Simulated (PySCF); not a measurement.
Assignment exercise: C2H9FO2Si2

Geometry:
```csv
atom,x (Å),y (Å),z (Å)
F1,-3.539,0.607,-0.795
C2,-2.239,0.812,-0.377
Si3,-1.498,-0.815,0.290
O4,-0.025,-0.302,0.739
C5,1.034,-1.043,1.233
O6,2.226,-0.468,0.905
Si7,2.372,0.922,0.052
H8,-2.284,1.599,0.380
H9,-1.698,1.202,-1.244
H10,-1.421,-1.840,-0.754
H11,-2.259,-1.325,1.434
H12,0.952,-1.100,2.331
H13,1.005,-2.068,0.832
H14,1.827,0.784,-1.301
H15,1.715,2.046,0.720
H16,3.824,0.996,0.078
```

Theoretical values (PySCF): PBE0/pcSseg-1 with gauge-including orbitals, structure optimised with GFN2-xTB. Equivalent nuclei averaged, gas phase, a single conformation, non-relativistic Hamiltonian.

Shifts are taken against calculated references (same method and geometry level): ¹³C and ¹H against TMS.

Task: Assign these signals to the numbered atoms. ¹³C{¹H} NMR (computed): δ 89.2, 76.6.

Result: 
89.2 → C5, sp3 carbon bearing two oxygens: 2 electronegative neighbours deshield it
76.6 → C2, sp3 CH2 bonded to F and Si: the inductive effect lowers its shielding

Task: Assign these signals to the numbered atoms. ¹H NMR (600 MHz, computed): δ 5.44 (s, 2H), 5.18 (m, 2H), 5.05 (m, 2H), 4.73 (s, 3H).

Result: 
| δ (ppm) | atoms | environment | reason |
| --- | --- | --- | --- |
| 5.44 | H12/H13 | hydrogen on an sp3 carbon bearing two oxygens | its carbon carries O, an electronegative neighbour |
| 5.18 | H8/H9 | hydrogen on an sp3 CH2 bonded to F and Si | its carbon carries F, which withdraws density |
| 5.05 | H10/H11 | hydrogen on a silicon bonded to C, O | – |
| 4.73 | H14/H15/H16 | hydrogen on a silicon bonded to O | – |

Splittings by ¹⁹F in the carbon and heteronuclear signals aren't shown, as no couplings were computed. Shifts are as computed. Against solution values, carbons near 30 ppm lie about +3 ppm off and those near 130 ppm about +5 ppm. Of 1309 compounds with measured shifts, 239 miss one by over three times the rms of a fit or turn the order of signals round; such compounds aren't used in these exercises. No couplings were computed; multiplicities are counted from neighbouring protons, with m where these are inequivalent, close in shift, in a saturated or five-membered ring or joined by F or P, and br s for small geminal =CH2 splittings.

Timing: the PBE0/pcSseg-1 NMR shielding run behind this (16 atoms in its input) needed 59 s of wall time on one thread of Arm Neoverse N1, with a peak memory of 0.81 GiB. The host was shared, so the time is rough.
